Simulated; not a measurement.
input.yaml

```yaml
crystal:
  periodic: [false, false, false]
  atoms:
    - { symbol: Si, position_ang: [-0.584996, -0.462009, -0.35579] }
    - { symbol: H, position_ang: [0.84003, -0.355202, -0.555253] }
    - { symbol: Cl, position_ang: [-1.281471, -1.960766, -1.573764] }
    - { symbol: Cl, position_ang: [-0.987921, -0.952058, 1.590196] }
    - { symbol: Cl, position_ang: [-1.522025, 1.282845, -0.859496] }
    - { symbol: H, position_ang: [1.994144, 0.684372, 0.582933] }
    - { symbol: Cl, position_ang: [1.54224, 1.762718, 1.171174] }
basis:
  gaussian: { orbitals: def2-SVP }
hamiltonian:
  xc: r2scan
relax:
  f_tol: 0.03
  max_steps: 50
```

Launched with:

```bash
$ dft run input.yaml --threads 2 --pin off --max-ram 3072MiB --backend cpu --events-out ev --progress --plain --runs-dir out
```

Hardware: 2 threads of Intel(R) Xeon(R) Platinum 8488C (Sapphire Rapids), with other jobs on the host.

Problem. Roughly how long does this run take, and how much memory?

Solution. 77 s, with a peak of 0.19 GiB, for 22 ionic steps.
